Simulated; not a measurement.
Reactions of CH₆AlNO, SMILES `[CH3][Al]([NH2])[OH]`.

Gas-phase electronic energies from the program, PBE0-D4/def2-TZVP geometries. CCSD(T)/CBS is the MP2 limit (def2-TZVPP, def2-QZVPP) plus CCSD(T) − MP2 in def2-TZVPP, frozen cores. This one scheme is used for every species. Functionals use def2-TZVPP. def2 core potentials past Kr. For Sb outer-core shells are correlated without core-valence functions, which leaves a few kJ/mol of doubt a bond. One conformer a species, not always the lowest.

```csv
reaction,CCSD/CBS(def2) (kJ/mol),PBE-D4 (kJ/mol),r2SCAN-D4 (kJ/mol),PBE0-D4 (kJ/mol)
`[CH3][Al]([NH2])[OH]` + `C[O][SbH][F]` → `[CH3][Al]([OH])[F]` + `C[O][SbH][NH2]`,-40,-36,-36,-39
`[CH3][Al]([NH2])[OH]` + H₂ → `[CH3][AlH][OH]` + NH₃,71,68,76,67
`[CH3][Al]([NH2])[OH]` + `OCOC[SiH3]` → `[NH2][Al]([OH])[CH2][SiH3]` + `COCO`,-33,-28,-31,-32
`[CH3][Al]([NH2])[OH]` + `O=[CH][AlH][OH]` → `[NH2][Al]([OH])[CH]=O` + `[CH3][AlH][OH]`,-3,-5,-5,-5
`[CH3][Al]([NH2])[OH]` + `C=CCN` → `[CH3][AlH][OH]` + `C=C(N)CN`,121,95,105,99
```

Task: Give the CCSD(T)/CBS values in the same order. (An estimate is asked.)

Result: The calculation gave: -40, 74, -32, -3, 118 kJ/mol.

Largest T1 diagnostic: 0.015, for `O=[CH][AlH][OH]`.

Wall-clock times of runs on species here (2 to 13 atoms): PBE-D4/def2-TZVPP single point (14 runs), 0.1 to 3.7 s each; PBE0-D4/def2-TZVP vibrational analysis (11 runs), 0.15 s to 3.4 min each. They ran on 2 to 4 threads of various AMD EPYC, Arm Neoverse and Intel Xeon processors (where recorded). Some hosts were shared, so the times are rough. The program was a development build.
